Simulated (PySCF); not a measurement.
Mg(Me)(OMe) (C2H6MgO), SMILES C[O][Mg][CH3].

Geometry optimised at PBE0-D3(BJ)/def2-SVP. The values are those of a single conformer.

The numbers are results of PBE0-D3(BJ)/def2-SVP in PySCF, not measurements.

Frequencies are harmonic and unscaled.

A small imaginary wavenumber (i) marks a very flat motion, where grid noise or a shallow saddle decides the sign.

Modes within 1.5 cm⁻¹ of each other (mostly degenerate sets) share a row, with their intensities summed.

```csv
mode,ν (cm⁻¹),IR (km/mol),moving atoms (share of kinetic energy)
1,14i,0.0,H 100 %
2–3,83,0.0,"C 34 %, H 27 %, O 22 %, Mg 17 %"
4–5,149,108.4,"O 42 %, Mg 41 %, H 12 %"
6,432,0.0,"C 69 %, H 17 %, O 14 %"
7–8,594,205.5,"H 80 %, C 16 %"
9,701,49.8,"Mg 63 %, C 26 %"
10,1148,0.0,"H 82 %, C 18 %"
11–12,1190,0.1,"H 76 %, C 20 %"
13,1307,381.7,"O 59 %, C 36 %"
14–15,1424,0.1,H 95 %
16–17,1475,0.6,H 97 %
18,1483,44.5,"H 87 %, C 12 %"
19,2962,180.9,H 98 %
20–21,3029,143.6,"H 90 %, C 10 %"
22,3040,11.8,H 97 %
23–24,3141,15.2,"H 91 %, C 9 %"
```
